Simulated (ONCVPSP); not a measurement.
# Pseudopotential generation for thulium (Tm): ONCV, LDA (Perdew-Zunger), fully relativistic.

- Element: thulium
- Generator: ONCVPSP 4.0.1
- Type: optimised norm-conserving Vanderbilt (ONCV)
- Functional: LDA (Perdew-Zunger)
- Relativity: fully relativistic
- Frozen core: [Kr] 4d10 4f13
- Valence charge: 10
- Reference configuration: 5s2 5p6 6s2
- Partial waves: 5s+6s: rc 2.25 bohr, ncon 4, nbas 8, qcut 5.9 1/bohr, 2 projectors; 5p: rc 2.20 bohr, ncon 4, nbas 7, qcut 6.2 1/bohr, 2 projectors, debl 4 Ha; d scattering state at 0.14 Ha: rc 1.75 bohr, ncon 5, nbas 10, qcut 5.5 1/bohr, 3 projectors, debl 2.6 Ha
- Local potential: polynomial inside 1.65 bohr (lpopt 5, dvloc0 6 Ha)
- Core correction: Teter function, fcfact 2, rcfact 1.35

Open shells are filled in proportion to 2j + 1.

In the d channel the program set the typed energies aside and used 0.050, 2.650, 5.250 Ha (j = l + 1/2; the other j can differ).

All-electron outer shells of the reference configuration (LDA (Perdew-Zunger), scalar-relativistic, ld1.x):

```json
{"shell": "5p", "level (eV)": "-27.05", "outermost node (bohr)": "0.64", "outermost maximum (bohr)": "1.26"}
{"shell": "6s", "level (eV)": "-4.04", "outermost node (bohr)": "1.49", "outermost maximum (bohr)": "3.25"}
{"shell": "4f", "level (eV)": "-3.31", "outermost node (bohr)": "–", "outermost maximum (bohr)": "0.49"}
```

What the tests gave:

* Cutoffs needed: 10 Ha and 13 Ha (the cutoffs (Ha) at which the residual kinetic energy of the hardest occupied pseudo-wave falls to 1 and 0.1 mHa per electron)
* Ghost test: no bound ghost flagged; GHOST(+) flagged for d5/2 at 149.3 eV
* Configuration tests: tests left out (the all-electron energies of this program are off by 10 to 40 meV for near-neutral 4f atoms)
* rms error of d²Exc/dni dnj: 12.89 mHa without and 7.64 mHa with the model core

Generation and tests took about 6.8 s on one core of a shared server CPU.
